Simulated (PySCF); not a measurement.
Species: C3H6GeO3.
Atom-mapped SMILES: `[CH3:1][C:2](=[O:3])[O:4][C:5](=[O:6])[GeH3:7]` (hydrogens: H8, H9, H10 on C1; H11, H12, H13 on Ge7)

Torsions of this conformer, `[CH3:1][C:2](=[O:3])[O:4][C:5](=[O:6])[GeH3:7]`: C1–C2–O4–C5 177°, C2–O4–C5–O6 -2°.

The closed-shell ground state was solved at several levels (PySCF, density fitting, gas phase). Geometry: GFN2-xTB, one conformer, isolated molecule. The calculation is non-relativistic and has no spin–orbit coupling, an omission that weighs most on germanium.

```json
{"level": "CAM-B3LYP/def2-SVPD", "basis functions": "215", "HOMO (eV)": "-9.02", "LUMO (eV)": "-0.19", "gap (eV)": "8.83", "dipole (D)": "4.27"}
{"level": "B3LYP/pcJ-1 (pcSseg-1 on Ge)", "basis functions": "263", "HOMO (eV)": "-7.31", "LUMO (eV)": "-1.51", "gap (eV)": "5.80", "dipole (D)": "4.05"}
```

Estimate the row for PBE0/pcSseg-1, a basis of 173 functions; the other rows only guide the guess.

HOMO -7.56 eV, LUMO -1.27 eV, gap 6.29 eV, dipole 4.09 D.

Over all these levels, which gives the widest orbital gap and which the narrowest?

CAM-B3LYP/def2-SVPD (range-separated hybrid) has the widest, 8.83 eV, and B3LYP/pcJ-1 (pcSseg-1 on Ge) (global hybrid, 20 % exact exchange) the narrowest, 5.80 eV. Functional and basis both differ between the two, so the spread mixes both effects.

How far do the dipole and the HOMO energy spread over the levels?

The dipole runs from 4.05 to 4.27 D (mean 4.14 D) and the HOMO from -9.02 to -7.31 eV.

Timing: 3 timed runs behind this (inputs of 13 atoms) took 30 s to 1.8 min of wall time each, on one thread of Arm Neoverse N1 or Arm Neoverse V2. Of these: PBE0/pcSseg-1 NMR shielding, 30 s; TDDFT CAM-B3LYP/def2-SVPD, 1.8 min. This isn't a like-for-like benchmark. The hosts were shared, so the times are rough.
